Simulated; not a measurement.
Species: Au2+. Configuration: [Kr] 4d10 4f14 5s2 5p5.75 5d9 6d0.25 (fractional occupations, a model configuration). Method: scalar-relativistic Kohn-Sham, r2SCAN, spin-unpolarised, spherical densities, finite nucleus; meta-GGA in the generalised Kohn-Sham scheme; Fermi nuclear charge, rms radius 5.4371 fm; computed with a radial shooting solver on a logarithmic mesh with Libxc functionals.

Unscreened Slater integrals over Kohn-Sham orbitals (eV).

\begin{tabular}{lr}
integral & value \\ \hline
F0(6d,6d) & 4.7866 \\
F2(6d,6d) & 2.6297 \\
F4(6d,6d) & 1.7746 \\
F0(6d,5d) & 6.1092 \\
F2(6d,5d) & 1.0800 \\
F4(6d,5d) & 0.43341 \\
G0(6d,5d) & 0.24586 \\
G2(6d,5d) & 0.29906 \\
G4(6d,5d) & 0.23974 \\
F0(6d,5p) & 6.2281 \\
F2(6d,5p) & 0.79548 \\
G1(6d,5p) & 0.44098 \\
G3(6d,5p) & 0.30015 \\
F0(6d,4f) & 6.3866 \\
F2(6d,4f) & 0.35458 \\
F4(6d,4f) & 0.13666 \\
G1(6d,4f) & 0.089858 \\
G3(6d,4f) & 0.089400 \\
G5(6d,4f) & 0.072954 \\
F0(5d,5d) & 16.785 \\
F2(5d,5d) & 8.7083 \\
F4(5d,5d) & 5.7680 \\
F0(5d,5p) & 19.111 \\
F2(5d,5p) & 9.4651 \\
G1(5d,5p) & 11.399 \\
G3(5d,5p) & 7.0571 \\
F0(5d,4f) & 21.765 \\
F2(5d,4f) & 5.0588 \\
F4(5d,4f) & 2.3483 \\
G1(5d,4f) & 1.6140 \\
G3(5d,4f) & 1.5365 \\
G5(5d,4f) & 1.2341 \\
F0(5p,5p) & 22.922 \\
F2(5p,5p) & 12.362 \\
F0(5p,4f) & 28.269 \\
F2(5p,4f) & 8.7449 \\
G2(5p,4f) & 3.2831 \\
G4(5p,4f) & 2.7868 \\
F0(4f,4f) & 49.958 \\
F2(4f,4f) & 24.850 \\
F4(4f,4f) & 15.834 \\
F6(4f,4f) & 11.464 \\
\end{tabular}

Derived for the open shells (J is the average intra-shell exchange parameter used in DFT+U). 5p: J = F2/5 = 2.472 eV. 5d: Racah B = F2/49 - 5 F4/441 = 0.1123 eV, C = 35 F4/441 = 0.4578 eV, C/B = 4.08, F4/F2 = 0.662, J = (F2 + F4)/14 = 1.034 eV. 6d: Racah B = F2/49 - 5 F4/441 = 0.03355 eV, C = 35 F4/441 = 0.1408 eV, C/B = 4.20, F4/F2 = 0.675, J = (F2 + F4)/14 = 0.3146 eV.

Run time: the run behind this needed 0.14 s on one thread (processor not recorded).
